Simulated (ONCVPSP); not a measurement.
Po: ONCV pseudisation with LDA (Perdew-Zunger), fully relativistic reference atom.

* Element: Po (Z = 84)
* Generator: ONCVPSP 4.0.1
* Type: optimised norm-conserving Vanderbilt (ONCV)
* Functional: LDA (Perdew-Zunger)
* Relativity: fully relativistic
* Frozen core: [Xe] 4f14 5d10
* Valence charge: 6
* Reference configuration: 6s2 6p3.5 (charge +0.5)
* Partial waves: 6s: rc 1.40 bohr, ncon 4, nbas 9, qcut 5.8 1/bohr, 2 projectors, debl 2.7 Ha; 6p: rc 1.80 bohr, ncon 4, nbas 9, qcut 5.1 1/bohr, 1 projector; d scattering state at 0.1 Ha: rc 1.40 bohr, ncon 4, nbas 7, qcut 7.1 1/bohr, 2 projectors, debl 3.7 Ha
* Local potential: polynomial inside 1.35 bohr (lpopt 5, dvloc0 0 Ha)
* Core correction: none

Open shells are filled in proportion to 2j + 1.

(1) Is a potential produced?

## Answers

(1) No. ONCVPSP 4.0.1 stopped with "optimize: ERROR ps0norm > uunorm, code will stop": the continuity conditions at rc already need more norm inside rc than the all-electron wave has, so norm conservation cannot be met. It happened in the s channel.

The ONCVPSP run behind this lasted 0.3 s of wall time on one thread (processor not recorded).
